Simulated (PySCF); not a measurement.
This PySCF input asks for the NMR shieldings of `CC=P1(C)C=CC=C1`, C7H11P; the geometry comes from GFN2-xTB.

```python
import basis_set_exchange as bse
import numpy as np
from pyscf import gto, dft
from pyscf.prop import nmr

atoms = """
C     2.531047   -0.976808   -0.231148
C     1.352983   -0.419631   -0.998494
P     0.013319    0.176268   -0.083209
C     0.576460    1.596011    0.930407
C    -1.315055    0.643982   -1.182262
C    -2.482316    0.129967   -0.749277
C    -2.386128   -0.682108    0.438487
C    -1.170012   -0.673467    1.019580
H     2.384085   -1.998579    0.128137
H     2.770697   -0.344189    0.622872
H     3.395138   -0.989253   -0.896373
H     0.987873   -1.102562   -1.769609
H     1.259192    2.192687    0.327548
H    -0.285393    2.187182    1.235930
H     1.091187    1.232218    1.817842
H    -1.170770    1.261242   -2.052081
H    -3.426334    0.267157   -1.254340
H    -3.243702   -1.215087    0.818721
H    -0.892073   -1.275779    1.869809
"""
names = dict.fromkeys(["C", "P", "H"], "pcSseg-1")
basis = {el: gto.basis.parse(bse.get_basis(n, elements=[el], fmt="nwchem")) for el, n in names.items()}
mol = gto.M(atom=atoms, basis=basis, charge=0, verbose=0)
mf = dft.RKS(mol, xc="PBE0")
mf.grids.level = 2
mf.grids.alignment = dft.numint.BLKSIZE   # the property module wants whole blocks of grid points
mf.conv_tol = 1e-9
mf.kernel()

calc = nmr.RKS(mf)   # GIAO
C = mf.mo_coeff
Co = C[:, mf.mo_occ > 0]
resp = mf.gen_response(singlet=True, hermi=2)
def vind(x):   # induced exchange potential for any number of trial vectors
    d = np.einsum("pi,xij,qj->xpq", C, 2 * x.reshape(-1, C.shape[1], Co.shape[1]), Co, optimize=True)
    return np.einsum("xpq,pi,qj->xij", resp(d - d.transpose(0, 2, 1)), C, Co, optimize=True).ravel()
mo1, _ = nmr.rhf.solve_mo1(calc, with_cphf=vind)
sigma = calc.kernel(mo1)
for i, s in enumerate(sigma):   # ppm
    w = np.linalg.eigvalsh((s + s.T) / 2)
    print("%2d %-2s iso %8.1f  s11 %8.1f  s22 %8.1f  s33 %8.1f" % (i, mol.atom_pure_symbol(i), w.mean(), *w))
```

Q: What are the results?

A: 
```
 0 C  iso    173.8  s11    160.3  s22    175.6  s33    185.5
 1 C  iso    158.5  s11    128.3  s22    171.0  s33    176.1
 2 P  iso    312.7  s11    216.0  s22    314.3  s33    407.8
 3 C  iso    174.0  s11    143.4  s22    182.3  s33    196.4
 4 C  iso     50.6  s11    -42.0  s22     42.9  s33    151.0
 5 C  iso     37.9  s11    -79.4  s22     37.8  s33    155.2
 6 C  iso     45.1  s11    -62.5  s22     50.6  s33    147.0
 7 C  iso     42.9  s11    -62.7  s22     31.4  s33    160.0
 8 H  iso     29.7  s11     23.7  s22     28.0  s33     37.5
 9 H  iso     30.3  s11     25.7  s22     30.5  s33     34.7
10 H  iso     29.7  s11     24.5  s22     27.4  s33     37.3
11 H  iso     29.7  s11     23.5  s22     30.7  s33     35.0
12 H  iso     30.3  s11     26.7  s22     27.3  s33     37.0
13 H  iso     30.6  s11     25.9  s22     28.7  s33     37.1
14 H  iso     29.4  s11     25.6  s22     27.8  s33     34.9
15 H  iso     25.5  s11     24.1  s22     24.4  s33     28.0
16 H  iso     24.6  s11     22.4  s22     23.8  s33     27.6
17 H  iso     24.9  s11     22.8  s22     23.8  s33     28.1
18 H  iso     25.1  s11     22.3  s22     25.1  s33     27.8
```

These numbers come from an equivalent density-fitted implementation of the same equations, which agrees with the script to about 0.01 ppm for H and up to a few tenths of a ppm for heavy atoms, so last digits may differ.

Q: Turn these shieldings into chemical shifts. Chemical shifts δ = σref − σ; 13C (186.93 ppm), 1H (31.72 ppm) vs TMS; 31P (318.38 ppm) against H3PO4, all at this level.

A: Averaging equivalent atoms: C 5/6: 145.5; C 4/7: 140.2; C 1: 28.5; C 0: 13.1; C 3: 12.9; P 2: 5.7; H 16/17: 6.96; H 15/18: 6.44; H 11: 2.00; H 8/9/10: 1.80; H 12/13/14: 1.60 ppm. Experimental scales use liquid or dissolved standards, which lie at an offset from isolated H3PO4.

Size and cost of the density-fitted run: 198 basis functions, 36 s wall time on 1 thread of an Arm Neoverse V1, shared host; peak memory 0.86 GiB.
